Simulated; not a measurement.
Compare A (`C[SiH2]C=C(F)F`) with its isomer B (`C=CC[SiH](F)F`).

Program: an electronic-structure code. Geometries: PBE0-D4/def2-TZVP. ΔE: electronic, gas phase. CBS: MP2 limit from def2 TZ/QZ plus the TZ coupled-cluster correction, frozen cores. Functionals use def2-TZVPP. B3LYP here is the variant with VWN-RPA as its local correlation; programs differ in this. Each species was taken in one conformer, which may not be the lowest.

(1) Which is lower in electronic energy at CCSD(T)/CBS, and by how much? (Best estimate.)

(2) Give E(B) − E(A) in kcal/mol with B3LYP, ωB97M-V, B3LYP-D4, MP2/def2-TZVPP, r2SCAN-D4, B2PLYP, PBE-D4. (Estimate.)

Largest T1 diagnostic: 0.012.

Results:

(1) The calculation gave: B, by 92.3 kcal/mol.

(2) The calculation gave: B3LYP -86.8, ωB97M-V -86.7, B3LYP-D4 -87.1, MP2/def2-TZVPP -93.1, r2SCAN-D4 -85.0, B2PLYP -89.6, PBE-D4 -80.3. None reverses the order clearly.

From PBE to PBE0 (25 % exact exchange), in def2-TZVPP and without D4, E(B) − E(A) moves by −3.2 kcal/mol.

Wall-clock times of runs on species here (12 atoms): PBE-D4/def2-TZVPP single point (2 runs), 4.8 to 5.5 s each; CCSD(T)/def2-TZVPP single point (2 runs), 9.4 to 9.8 min each. They ran on 4 threads of Arm Neoverse N1. The hosts were shared with other jobs. The program was a development build.
